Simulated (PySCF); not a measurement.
Isomers of C5H10Cl2Si, mass 167.993 u with the commonest isotopes. Theory: PBE0/pcSseg-1 in PySCF (dipole) on a GFN2-xTB geometry, gas phase. One conformer each, none proved a minimum here; rigid rotors.

**Question.** Order these by dipole moment, smallest first.
A. `[CH3:1][C@@H:2]([Cl:3])[C@H:4]([Cl:5])[C@H:6]1[CH2:7][SiH2:8]1` with C1–C2–C4–Cl5 69°, C2–C4–C6–C7 -163°
B. `[CH2:1]=[CH:2][SiH2:3][C@:4]([CH3:5])([Cl:6])[CH2:7][Cl:8]` with C1–C2–Si3–C4 108°, C2–Si3–C4–C5 -172°, Si3–C4–C7–Cl8 -56°
C. `[Cl:1][CH2:2][SiH2:3][CH2:4][C:5]1([Cl:6])[CH2:7][CH2:8]1` with Cl1–C2–Si3–C4 -63°, C2–Si3–C4–C5 -49°, Si3–C4–C5–Cl6 -55°
D. `[CH2:1]=[CH:2][CH2:3][CH2:4][SiH2:5][CH:6]([Cl:7])[Cl:8]` with C1–C2–C3–C4 -119°, C2–C3–C4–Si5 180°, C3–C4–Si5–C6 180°, C4–Si5–C6–Cl7 60°
E. `[CH3:1][C@@H:2]1[SiH2:3][CH2:4][C@@H:5]1[CH:6]([Cl:7])[Cl:8]` with C4–C5–C6–Cl7 71°, C1–C2–Si3–C4 -138°, C2–Si3–C4–C5 13°, Si3–C4–C5–C6 105°, C1–C2–C5–C4 144°

**Answer.** B (0.38 D), C (0.66 D), A (1.13 D), D (1.84 D), E (2.14 D).

**Question.** Order these by rotational constant A, largest first.
A. `[CH3:1][C@@H:2]1[SiH2:3][CH2:4][C@@H:5]1[CH:6]([Cl:7])[Cl:8]` with C4–C5–C6–Cl7 71°, C1–C2–Si3–C4 -138°, C2–Si3–C4–C5 13°, Si3–C4–C5–C6 105°, C1–C2–C5–C4 144°
B. `[Cl:1][CH2:2][SiH2:3][CH2:4][C:5]1([Cl:6])[CH2:7][CH2:8]1` with Cl1–C2–Si3–C4 -63°, C2–Si3–C4–C5 -49°, Si3–C4–C5–Cl6 -55°
C. `[CH2:1]=[CH:2][CH2:3][CH2:4][SiH2:5][CH:6]([Cl:7])[Cl:8]` with C1–C2–C3–C4 -119°, C2–C3–C4–Si5 180°, C3–C4–Si5–C6 180°, C4–Si5–C6–Cl7 60°
D. `[CH2:1]=[CH:2][SiH2:3][C@:4]([CH3:5])([Cl:6])[CH2:7][Cl:8]` with C1–C2–Si3–C4 108°, C2–Si3–C4–C5 -172°, Si3–C4–C7–Cl8 -56°
E. `[CH3:1][C@@H:2]([Cl:3])[C@H:4]([Cl:5])[C@H:6]1[CH2:7][SiH2:8]1` with C1–C2–C4–Cl5 69°, C2–C4–C6–C7 -163°

**Answer.** C (1883 MHz), A (1790 MHz), B (1724 MHz), D (1270 MHz), E (1193 MHz).

**Question.** Order these by radius of gyration √(Σ m r²/M), largest first.
A. `[CH2:1]=[CH:2][SiH2:3][C@:4]([CH3:5])([Cl:6])[CH2:7][Cl:8]` with C1–C2–Si3–C4 108°, C2–Si3–C4–C5 -172°, Si3–C4–C7–Cl8 -56°
B. `[Cl:1][CH2:2][SiH2:3][CH2:4][C:5]1([Cl:6])[CH2:7][CH2:8]1` with Cl1–C2–Si3–C4 -63°, C2–Si3–C4–C5 -49°, Si3–C4–C5–Cl6 -55°
C. `[CH3:1][C@@H:2]([Cl:3])[C@H:4]([Cl:5])[C@H:6]1[CH2:7][SiH2:8]1` with C1–C2–C4–Cl5 69°, C2–C4–C6–C7 -163°
D. `[CH3:1][C@@H:2]1[SiH2:3][CH2:4][C@@H:5]1[CH:6]([Cl:7])[Cl:8]` with C4–C5–C6–Cl7 71°, C1–C2–Si3–C4 -138°, C2–Si3–C4–C5 13°, Si3–C4–C5–C6 105°, C1–C2–C5–C4 144°
E. `[CH2:1]=[CH:2][CH2:3][CH2:4][SiH2:5][CH:6]([Cl:7])[Cl:8]` with C1–C2–C3–C4 -119°, C2–C3–C4–Si5 180°, C3–C4–Si5–C6 180°, C4–Si5–C6–Cl7 60°

**Answer.** E (2.660 Å), B (2.257 Å), C (2.214 Å), A (2.159 Å), D (2.108 Å).

| SMILES | point group | Ia (u·Å²) | Ib (u·Å²) | Ic (u·Å²) | κ | μa (D) | μb (D) | μc (D) |
| --- | --- | --- | --- | --- | --- | --- | --- | --- |
| ClC[SiH2]CC1(Cl)CC1 | C1 | 293.17 | 648.15 | 770.84 | -0.77 | 0.44 | 0.12 | 0.48 |
| C=CCC[SiH2]C(Cl)Cl | C1 | 268.40 | 1023.75 | 1084.51 | -0.96 | 1.03 | 0.41 | 1.47 |
| C[C@@H]1[SiH2]C[C@@H]1C(Cl)Cl | C1 | 282.40 | 590.51 | 620.11 | -0.92 | 1.56 | 0.16 | 1.45 |
| C[C@@H](Cl)[C@H](Cl)[C@H]1C[SiH2]1 | C1 | 423.68 | 455.90 | 766.77 | 0.68 | 0.93 | 0.03 | 0.64 |
| C=C[SiH2][C@](C)(Cl)CCl | C1 | 397.88 | 486.53 | 682.34 | 0.13 | 0.37 | 0.11 | 0.05 |

Cost: 5 timed runs behind this (PBE0/pcSseg-1 NMR shielding; inputs of 18 atoms) took 36 s to 2.1 min of wall time each (median 73 s), on one thread of various Arm Neoverse and Intel Xeon processors. The hosts were shared with other jobs.
